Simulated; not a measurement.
Polarisabilities and homonuclear dispersion coefficients (atomic units). Method: scalar-relativistic Kohn-Sham, exchange-only LDA, spin-polarised, spherical densities, finite nucleus; open shells are filled with parallel spins first (spin-orbit coupling, left out, can overturn this in heavy ions); Fermi nuclear charge, rms radius of each element as measured or else 0.836 A^(1/3) + 0.57 fm; computed with a radial shooting solver on a logarithmic mesh with Libxc functionals. Response by self-consistent Sternheimer equations with the Hartree and adiabatic exchange-only LDA kernel, the relativistic mass of each level held fixed and spin-orbit coupling left out. For heavy and open-shell atoms this level of theory can miss by tens of per cent. "Uncoupled" leaves out the induced potential. Quadrupole and octupole values are given only where no p, d or f shell is open.

| species | configuration | alpha1 (bohr^3) | alpha1, uncoupled | alpha2 (bohr^5) | alpha3 (bohr^7) | C6 | C8 | recommended alpha1 |
|---|---|---|---|---|---|---|---|---|
| Hf+ | [Xe] 4f14 5d1 6s2 | 51.07 | 97.91 | - | - | 507.9 | - | - |
| Fe | [Ar] 3d6 4s2 | 64.00 | 116.5 | - | - | 571.1 | - | 62 +/- 4 |
| Mg+ | [Ne] 3s1 | 31.66 | 37.54 | 179.3 | 1966 | 133.1 | 4824 | - |
| Bk+ | [Rn] 5f9 7s1 | 55.50 | 99.82 | - | - | 512.1 | - | - |
| Tl | [Hg] 6p1 | 106.0 | 136.0 | - | - | 1095 | - | 50 +/- 2 |
| Pt3+ | [Xe] 4f14 5d7 | 6.689 | 10.46 | - | - | 38.98 | - | - |
| Sr | [Kr] 5s2 | 196.7 | 378.0 | 5421 | 166700 | 3147 | 444200 | 197.2 +/- 0.2 |
| Sc+ | [Ar] 3d1 4s1 | 55.76 | 76.72 | - | - | 374.5 | - | - |
| Mo | [Kr] 4d5 5s1 | 76.18 | 137.1 | - | - | 813.8 | - | 87 +/- 6 |
| Mn+ | [Ar] 3d5 4s1 | 27.05 | 39.08 | - | - | 142.0 | - | - |

Recommended values: Schwerdtfeger and Nagle, table of static dipole polarisabilities (2023 update), measured or computed.

Time and hardware: 10 timed runs behind this took 0.36 to 2.5 s of wall time each (median 1.1 s), on one thread (processor not recorded).
